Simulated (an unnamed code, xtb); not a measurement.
**A geometry optimisation of CBFSn with r2SCAN-D4/def2-SVP**

The starting geometry of this gas-phase singlet has its atoms placed at random.

```xyz
4

C     0.9809    0.1187    1.4750
B    -0.8339    1.2533   -1.0018
F    -0.1728   -0.2804   -1.7598
Sn    1.2230    0.5625   -0.9869
```

**Question.** One run relaxed it with r2SCAN-D4/def2-SVP. What is a likely outcome?

**Answer.** It ends as `FB=[C]=[Sn]`. Contacts that open: B2–Sn4 (2.17 → 3.33 Å), F3–Sn4 (1.80 → 4.62 Å). Contacts that close: C1–B2 (3.27 → 1.38 Å), C1–Sn4 (2.51 → 1.95 Å), B2–F3 (1.83 → 1.29 Å).

The energy falls by 10.51 eV over 25 steps:

| step | E − E(last) (eV) |
| --- | --- |
| 1 | 10.515 |
| 4 | 7.428 |
| 6 | 6.692 |
| 9 | 3.133 |
| 12 | 0.135 |
| 14 | 0.082 |
| 17 | 0.067 |
| 20 | 0.048 |
| 22 | 0.000 |
| 25 | 0.000 |

Final geometry (Å):

```xyz
4

C     0.7815    0.4691   -0.3721
B    -0.4877    0.3218   -0.8885
F    -1.6767    0.1839   -1.3725
Sn    2.5800    0.6793    0.3596
```

From the same start GFN2-xTB reaches the same bonding as this run.

From so rough a start the end depends on the optimiser's path, so another program may land elsewhere. No frequencies were run, so the end isn't proven a minimum. Atoms past krypton carry core potentials, without spin–orbit terms. Run with the unnamed code, 35 s on 1 thread of Intel(R) Xeon(R) 6975P-C (Granite Rapids), on a shared host.
